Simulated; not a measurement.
Reactions of C3H6SSi (`CC1[SiH2]C1=S`).

Program: an electronic-structure code. Geometries: PBE0-D4/def2-TZVP. ΔE: electronic, gas phase. CCSD(T)/CBS adds triple-zeta CCSD(T) − MP2 to the extrapolated MP2 energy (def2 sets, frozen cores). This one scheme is used for every species, atoms too. Functionals use def2-TZVPP. No spin–orbit coupling; open shells (•) take unrestricted orbitals. Spin–orbit coupling would lower the free atoms: a little for C, S, Si. Bonds to Br, Ga are less sure, by a few kJ/mol each and by 10 to 20 or more in all where they break to atoms, as the def2 sets lack core-valence functions. Scalar relativity is left out up to krypton. One conformer a species, not always the lowest.

| reaction | PBE0-D4 (kJ/mol) | CCSD(T)/CBS(def2) (kJ/mol) |
| --- | --- | --- |
| `CC1[SiH2]C1=S` → `C=CC([SiH3])=S` | -44 | -65 |
| `CC1[SiH2]C1=S` → `CC#CS[SiH3]` | -66 | -81 |
| `CC1[SiH2]C1=S` → `[SiH3]C1C=CS1` | -60 | -67 |
| `CC1[SiH2]C1=S` → `S[SiH2]C1=CC1` | -48 | -54 |
| `CC1[SiH2]C1=S` + `[NH2][Al]([F])[Br]` → `C[NH][Al]([F])[Br]` + `S=C1C[SiH2]1` | 50 | 50 |
| `CC1[SiH2]C1=S` → `S=C1C[SiH2]1` + `[CH2]` (triplet) | 442 | 442 |
| `CC1[SiH2]C1=S` → `C=C([SiH3])C=S` | -46 | -67 |
| `CC1[SiH2]C1=S` → 3 C• + 6 H• + S• + Si• | 4091 | 4047 |
| `CC1[SiH2]C1=S` + `[OH][Ga]([SH])[SH]` → `C[O][Ga]([SH])[SH]` + `S=C1C[SiH2]1` | 65 | 64 |
| `CC1[SiH2]C1=S` → `C=C1C[SiH2]S1` | -185 | -187 |

Largest T1 diagnostic: 0.017, for `C=CC([SiH3])=S`.

Wall-clock times of runs on species here (3 to 11 atoms): PBE0-D4/def2-TZVPP single point (13 runs), 0.5 to 7 s each; PBE0-D4/def2-TZVP vibrational analysis (7 runs), 1.9 s to 3 min each. They ran on 2 to 4 threads of various AMD EPYC and Arm Neoverse processors (where recorded). Some hosts were shared with other jobs. The program was a development build.
